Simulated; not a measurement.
Consider the formal exchange of groups at the Sc–N bond: `[CH3][Sc]([CH3])[NH2]` + `CNC(C)=S` → `[CH3][Sc]([CH3])[CH3]` + `CNC(N)=S`.

Gas-phase electronic energies from the program, PBE0-D4/def2-TZVP geometries. CCSD(T)/CBS adds triple-zeta CCSD(T) − MP2 to the extrapolated MP2 energy (def2 sets, frozen cores). Functionals use def2-TZVPP. B3LYP here is the variant with VWN-RPA as its local correlation; programs differ in this. For Sc outer-core shells are correlated without core-valence functions, which leaves a few kJ/mol of doubt a bond. Scalar relativity is left out up to krypton. One conformer a species, not always the lowest.

(1) Is it downhill or uphill in electronic energy at CCSD(T)/CBS, and by how much? (An estimate is asked.)

(2) What do these levels give: PBE-D4, r2SCAN-D4, B3LYP-D4, ωB97M-V, SCS-MP2/def2-TZVPP, SCS-MP2/def2-QZVPP? (Best estimate.)

Largest T1 diagnostic among the species: 0.015.

Answers

(1) The program gave: Uphill: ΔE = +1.11 eV.

(2) The calculation gave: PBE-D4 1.03, r2SCAN-D4 1.02, B3LYP-D4 1.07, ωB97M-V 1.03, SCS-MP2/def2-TZVPP 1.19, SCS-MP2/def2-QZVPP 1.16 eV.

In def2-TZVPP, CCSD(T) changes the Hartree–Fock value by +0.16 eV (the triples alone add +0.03 eV) and MP2 changes it by +0.18 eV. From PBE to PBE0 (25 % exact exchange), in def2-TZVPP and without D4, ΔE moves by −0.04 eV.

Wall-clock times of runs on species here (11 to 13 atoms): PBE-D4/def2-TZVPP single point (4 runs), 2.6 to 3.4 s each; r2SCAN-D4/def2-TZVPP single point (4 runs), 5.5 to 6.5 s each; MP2/def2-QZVPP single point (4 runs), 24 to 35 s each; CCSD(T)/def2-TZVPP single point (4 runs), 2.7 to 4.2 min each. They ran on 4 threads of Arm Neoverse V1 or Intel Xeon Platinum 8259CL. The hosts were shared with other jobs. The program was a development build.
